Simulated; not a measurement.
The numbers below are computed, except where a source is named.
All-electron atom: Mg V in [He] 2s2 2p4 (the NIST ground configuration). Code: a radial shooting solver on a logarithmic mesh with Libxc functionals. Model: scalar-relativistic Kohn-Sham, PBE, spin-polarised, spherical densities, point nucleus; open shells are filled with parallel spins first.

Unscreened Slater integrals over Kohn-Sham orbitals (hartree). They are taken over the spin-up orbitals.

integral,value
"F0(2p,2p)",1.5244
"F2(2p,2p)",0.70771
"F0(2p,2s)",1.4514
"G1(2p,2s)",0.86663
"F0(2p,1s)",2.1288
"G1(2p,1s)",0.29617
"F0(2s,2s)",1.4033
"F0(2s,1s)",1.9785
"G0(2s,1s)",0.16423
"F0(1s,1s)",7.2100

Derived for the open shells (J is the average intra-shell exchange parameter used in DFT+U). 2p: J = F2/5 = 0.1415 hartree; in LS coupling 1D lies 6 F2/25 = 0.1699 hartree above 3P.

The run behind this took 0.08 s of wall time on one thread (processor not recorded).
